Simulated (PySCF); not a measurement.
C2H10Ga2O2, singlet, geometry from GFN2-xTB (such geometries of metal compounds can be far from the true shape); PBE0/STO-3G run with PySCF.

PySCF was given this input:
```python
from pyscf import gto, scf, dft

mol = gto.Mole()
mol.atom = '''
    Ga    1.46277704   -0.25689119   -0.02286225
    Ga   -1.46772919    0.28640224   -0.20417473
    O     0.21763087    1.25248104    0.03527047
    C     0.45917358    2.63707123    0.27971933
    H     1.34972456    2.74675217    0.90595294
    H     0.61718755    3.16656778   -0.66400551
    H    -0.40255524    3.07195260    0.79505032
    H     2.11469829   -0.48051900    1.35995838
    H     2.22821843   -0.29267559   -1.36260812
    O    -0.23089643   -1.22988886   -0.15459538
    C    -0.49277585   -2.63188593   -0.12324978
    H    -1.47069655   -2.80969659    0.33426539
    H    -0.49192127   -3.04031612   -1.13771159
    H     0.28025229   -3.13418361    0.46610250
    H    -2.31657865    0.34140993    1.08565313
    H    -2.03024358    0.49666626   -1.62596650
'''
mol.basis = 'sto-3g'
mol.verbose = 4
mol.build()

mf = dft.RKS(mol)
mf.xc = 'pbe0'
mf.kernel()
```

Q: Write the output that PySCF gives for this input, abridged.

A: 
```
PySCF version 2.14.0

[INPUT] verbose = 4
[INPUT] num. atoms = 16
[INPUT] num. electrons = 100
[INPUT] charge = 0
[INPUT] spin (= nelec alpha-beta = 2S) = 0
[INPUT] symmetry False subgroup None
[INPUT] Mole.unit = angstrom
[INPUT] Symbol           X                Y                Z      unit          X                Y                Z       unit  Magmom
[INPUT]  1 Ga     1.462777040000  -0.256891190000  -0.022862250000 AA    2.764247986902  -0.485453992914  -0.043203391091 Bohr   0.0
[INPUT]  2 Ga    -1.467729190000   0.286402240000  -0.204174730000 AA   -2.773606194130   0.541221795062  -0.385834321257 Bohr   0.0
[INPUT]  3 O      0.217630870000   1.252481040000   0.035270470000 AA    0.411262740551   2.366846141810   0.066651528585 Bohr   0.0
[INPUT]  4 C      0.459173580000   2.637071230000   0.279719330000 AA    0.867712309836   4.983342395670   0.528592925447 Bohr   0.0
[INPUT]  5 H      1.349724560000   2.746752170000   0.905952940000 AA    2.550609761999   5.190609333355   1.712002938345 Bohr   0.0
[INPUT]  6 H      0.617187550000   3.166567780000  -0.664005510000 AA    1.166315436991   5.983945859072  -1.254788559102 Bohr   0.0
[INPUT]  7 H     -0.402555240000   3.071952600000   0.795050320000 AA   -0.760719153609   5.805149081646   1.502427360048 Bohr   0.0
[INPUT]  8 H      2.114698290000  -0.480519000000   1.359958380000 AA    3.996200604186  -0.908049307650   2.569948879007 Bohr   0.0
[INPUT]  9 H      2.228218430000  -0.292675590000  -1.362608120000 AA    4.210722578408  -0.553076708445  -2.574956161908 Bohr   0.0
[INPUT] 10 O     -0.230896430000  -1.229888860000  -0.154595380000 AA   -0.436331015840  -2.324153109054  -0.292142928323 Bohr   0.0
[INPUT] 11 C     -0.492775850000  -2.631885930000  -0.123249780000 AA   -0.931211397300  -4.973543598796  -0.232908329113 Bohr   0.0
[INPUT] 12 H     -1.470696550000  -2.809696590000   0.334265390000 AA   -2.779213691843  -5.309557048224   0.631670040021 Bohr   0.0
[INPUT] 13 H     -0.491921270000  -3.040316120000  -1.137711590000 AA   -0.929596475148  -5.745364798900  -2.149963313843 Bohr   0.0
[INPUT] 14 H      0.280252290000  -3.134183610000   0.466102500000 AA    0.529600073882  -5.922748647001   0.880806070975 Bohr   0.0
[INPUT] 15 H     -2.316578650000   0.341409930000   1.085653130000 AA   -4.377699194515   0.645171263907   2.051587081977 Bohr   0.0
[INPUT] 16 H     -2.030243580000   0.496666260000  -1.625966500000 AA   -3.836604332356   0.938563206712  -3.072631372718 Bohr   0.0

nuclear repulsion = 810.539704402356
number of shells = 38
number of NR pGTOs = 198
number of NR cGTOs = 66
basis = sto-3g
ecp = {}

******** <class 'pyscf.dft.rks.RKS'> ********
method = RKS
initial guess = minao
damping factor = 0
level_shift factor = 0
DIIS = <class 'pyscf.scf.diis.CDIIS'>
diis_start_cycle = 1
diis_space = 8
diis_damp = 0
SCF conv_tol = 1e-09
SCF conv_tol_grad = None
SCF max_cycles = 50
direct_scf = True
direct_scf_tol = 1e-13
XC library pyscf.dft.libxc version 7.1.2
    S. Lehtola, C. Steigemann, M. J. T. Oliveira, and M. A. L. Marques,  SoftwareX 7, 1–5 (2018)
XC functionals = pbe0
    C. Adamo and V. Barone,  J. Chem. Phys. 110, 6158 (1999)
    M. Ernzerhof and G. E. Scuseria,  J. Chem. Phys. 110, 5029 (1999)
radial grids:
    Treutler-Ahlrichs [JCP 102, 346 (1995); DOI:10.1063/1.469408] (M4) radial grids

becke partition: Becke, JCP 88, 2547 (1988); DOI:10.1063/1.454033
pruning grids: <function nwchem_prune>
grids dens level: 3
symmetrized grids: False
atomic radii adjust function: <function treutler_atomic_radii_adjust>
small_rho_cutoff = 0
Set gradient conv threshold to 3.16228e-05
Initial guess from minao.
tot grids = 196288
init E= -4029.38966829679
  HOMO = -0.637141484697804  LUMO = -0.42256525167219  gap/eV = 5.83892
cycle= 1 E= -4033.01288974103  delta_E= -3.62  |g|= 1.03  |ddm|= 4.53
  HOMO = 0.43202714986535  LUMO = 0.434156326779576  gap/eV = 0.05794
cycle= 2 E= -3993.96084511031  delta_E= 39.1  |g|= 15.6  |ddm|= 12.9
  HOMO = 0.263114628293189  LUMO = 0.276146663459524  gap/eV = 0.35462
cycle= 3 E= -4030.94262671827  delta_E=  -37  |g|= 3.18  |ddm|= 10.4
  HOMO = 0.0518914742380481  LUMO = 0.15275817644865  gap/eV = 2.74472
cycle= 4 E= -4033.41824170272  delta_E= -2.48  |g|= 0.584  |ddm|= 4.04
  HOMO = 0.0350493312747403  LUMO = 0.129323297379426  gap/eV = 2.56533
cycle= 5 E= -4033.45868569281  delta_E= -0.0404  |g|= 0.433  |ddm|= 0.985
  HOMO = -0.029001311593142  LUMO = 0.112818622279842  gap/eV = 3.85912
cycle= 6 E= -4033.52014949116  delta_E= -0.0615  |g|= 0.0374  |ddm|= 0.685
  HOMO = -0.0333609756086964  LUMO = 0.109700223463741  gap/eV = 3.89289
cycle= 7 E= -4033.51998775598  delta_E= 0.000162  |g|= 0.043  |ddm|= 0.136
  HOMO = -0.0410201500839613  LUMO = 0.109599152602372  gap/eV = 4.09856
cycle= 8 E= -4033.52072393236  delta_E= -0.000736  |g|= 0.00282  |ddm|= 0.0866
  HOMO = -0.0407751399298227  LUMO = 0.10978346445608  gap/eV = 4.09691
cycle= 9 E= -4033.52072840814  delta_E= -4.48e-06  |g|= 0.0009  |ddm|= 0.00803
  HOMO = -0.0405564526469405  LUMO = 0.109855775355973  gap/eV = 4.09293
cycle= 10 E= -4033.52072916347  delta_E= -7.55e-07  |g|= 0.000604  |ddm|= 0.00554
  HOMO = -0.0407165867444092  LUMO = 0.109822539497507  gap/eV = 4.09638
cycle= 11 E= -4033.52072936583  delta_E= -2.02e-07  |g|= 4.07e-05  |ddm|= 0.0024
  HOMO = -0.0407275881917825  LUMO = 0.109823078723669  gap/eV = 4.09669
cycle= 12 E= -4033.52072937116  delta_E= -5.33e-09  |g|= 1.59e-05  |ddm|= 0.000593
  HOMO = -0.0407238494908918  LUMO = 0.109823512376921  gap/eV = 4.09660
cycle= 13 E= -4033.5207293715  delta_E= -3.31e-10  |g|= 4.6e-06  |ddm|= 8.94e-05
  HOMO = -0.0407261436673303  LUMO = 0.109823016751824  gap/eV = 4.09665
Extra cycle  E= -4033.5207293715  delta_E= -1.82e-12  |g|= 8.01e-06  |ddm|= 4.11e-05
converged SCF energy = -4033.5207293715
```
